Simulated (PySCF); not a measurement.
Ga(F)2(OH)(SH2) (F2GaH3OS), SMILES S.[OH][Ga]([F])[F] (of its parts, which are bonded in the computed structure), neutral, multiplicity 1.

Geometry optimised at PBE0-D3(BJ)/def2-SVP. The structure was generated by enumeration; whether it is a known compound was not checked. Other conformers were not sampled.

These are IEF-PCM-ωB97X/def2-SVP (PySCF) values and carry that method's errors.

The values are the electrostatic part of the solvation free energy, E(continuum) − E(gas) at the gas-phase geometry, in a cavity of scaled van der Waals radii (PySCF's table); cavitation and dispersion terms are not included. A continuum can't describe solvent molecules that bind to the metal. In vacuum the orbital gap is 12.99 eV. The dipole moment in vacuum is 3.85 D.

Problem. Estimate the values in water (ε = 78.36), 1-octanol (ε = 9.86), n-hexane (ε = 1.88). (The exact figures need the calculation; the answer reports its results.)

Solution. 
```json
[
 {"solvent": "water", "ε": "78.36", "ΔG(elec) (kcal/mol)": "-13.4", "dipole (D)": "4.49", "gap (eV)": "12.89"},
 {"solvent": "1-octanol", "ε": "9.86", "ΔG(elec) (kcal/mol)": "-11.7", "dipole (D)": "4.41", "gap (eV)": "12.91"},
 {"solvent": "n-hexane", "ε": "1.88", "ΔG(elec) (kcal/mol)": "-5.1", "dipole (D)": "4.11", "gap (eV)": "12.98"}
]
```
